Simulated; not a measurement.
Calculated with an electronic-structure code (gas phase, PBE0-D4/def2-TZVP geometries, no zero-point term in ΔE). CCSD(T)/CBS is the MP2 limit (def2-TZVPP, def2-QZVPP) plus CCSD(T) − MP2 in def2-TZVPP, frozen cores. This one scheme is used for every species. DFT in def2-TZVPP. B3LYP here is the variant with VWN-RPA as its local correlation; programs differ in this. Each species was taken in one conformer, which may not be the lowest.

Consider the formal exchange of groups at the Si–C bond: `BC[SiH2]CF` + ethane → `BC[SiH2]CC` + fluoromethane.

`BC[SiH2]CF`:

Z-matrix (Å, degrees):
```
C
Si 1 1.889
B 1 1.532 2 107.3
H 1 1.095 2 103.1 3 121.7
H 1 1.094 2 104.7 3 -122.6
C 2 1.896 1 108.7 3 -177.5
H 2 1.485 1 111.0 3 -57.4
H 2 1.488 1 111.7 3 64.5
H 3 1.198 1 120.6 2 85.7
H 3 1.198 1 120.7 2 -90.3
F 6 1.392 2 110.2 1 56.6
H 6 1.095 2 111.2 1 -63.2
H 6 1.095 2 111.2 1 176.6
```

`CC`:

```xyz
8

C    -0.404    0.310   -0.563
C     0.404   -0.310    0.563
H    -0.627    1.361   -0.362
H     0.136    0.266   -1.512
H    -1.356   -0.207   -0.703
H     0.627   -1.361    0.362
H    -0.136   -0.265    1.512
H     1.356    0.207    0.703
```

`BC[SiH2]CC`:

```xyz
16

B     1.470   -0.744    1.462
C     0.077   -0.166    1.710
Si   -0.197    1.170    0.383
C    -0.050    0.480   -1.354
C    -0.949   -0.725   -1.616
H     2.440   -0.239    1.952
H     1.627   -1.666    0.710
H    -0.752   -0.865    1.565
H    -0.040    0.376    2.653
H    -1.567    1.717    0.595
H     0.778    2.278    0.580
H    -0.285    1.291   -2.054
H     0.998    0.219   -1.536
H    -0.687   -1.565   -0.967
H    -0.862   -1.073   -2.648
H    -2.001   -0.487   -1.437
```

`CF`:

Cartesian coordinates in Å:
```
C 0.001 -0.060 -0.010
F -0.023 1.298 0.214
H -0.887 -0.512 0.438
H 0.901 -0.481 0.444
H 0.008 -0.245 -1.087
```

CCSD(T)/CBS gives -3.1 kcal/mol.

Task: Another level gave -1.8 kcal/mol. Which?
A. B3LYP/def2-TZVPP
B. CCSD/def2-TZVPP
C. MP2/def2-TZVPP
D. PBE0/def2-TZVPP

Result: D. PBE0 -1.8, CCSD/def2-TZVPP -2.9, B3LYP -0.6, MP2/def2-TZVPP -3.9 kcal/mol.

Largest T1 diagnostic among the species: 0.011.

From PBE to PBE0 (25 % exact exchange), in def2-TZVPP and without D4, ΔE moves by −0.7 kcal/mol. The D4 term adds −1.7 kcal/mol with B3LYP and −1.0 kcal/mol with PBE0; it sums over pairs of atoms, weighted by their polarisabilities, and B3LYP, whose exchange is more repulsive, gets the larger term. In def2-TZVPP, CCSD(T) changes the Hartree–Fock value by −1.6 kcal/mol (the triples alone add −0.2 kcal/mol) and MP2 changes it by −2.4 kcal/mol.

CCSD(T)/CBS has its own doubt, a few kJ/mol and more with outer-core shells, so smaller differences from it don't rank the levels.

Wall times of runs on species here (5 to 16 atoms): PBE0-D4/def2-TZVPP single point (4 runs), 0.55 to 4.9 s each on 2 to 4 threads; PBE0-D4/def2-TZVP vibrational analysis (3 runs), 7.5 s to 2.5 min each on 2 to 4 threads; PBE0-D4/def2-TZVP relaxation (4 runs), 2.7 to 67 s each on 2 to 4 threads; MP2/def2-QZVPP single point (2 runs), 27 to 49 s each on 4 threads; CCSD(T)/def2-TZVPP single point (4 runs), 1.5 s to 21 min each on 2 to 4 threads; CCSD(T)/def2-QZVPP single point (2 runs), 16 s to 4.8 min each on 2 threads. They ran on Arm Neoverse V1 or Arm Neoverse V2 (where recorded). Some hosts were shared, and the program was a development build.
